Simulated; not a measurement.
Results at the PBE0-D4/def2-TZVP geometry: LUMO energy (PBE/def2-TZVPP) 0.10 eV; HOMO–LUMO gap (PBE/def2-TZVPP) 7.02 eV; size of the dipole moment (PBE/def2-TZVPP) 1.91 D.

Each molecule was computed in one conformer, which needn't be the lowest.

(1) Which molecule gave them?
A. `COC(F)OC`
B. `C=C1C[Si]1(O)Cl`
C. `[SiH3][CH2][InH2]`
D. `CC(F)OCO`

Answers

(1) D. The others give `[SiH3][CH2][InH2]`: -2.48, 4.00, 1.04; `COC(F)OC`: 0.53, 7.20, 2.70; `C=C1C[Si]1(O)Cl`: -1.85, 4.22, 0.85.

Wall-clock time of a run on species here: PBE0-D4/def2-TZVP vibrational analysis, 3.3 min. It ran on 2 threads of Arm Neoverse V1. Shared host; development build.
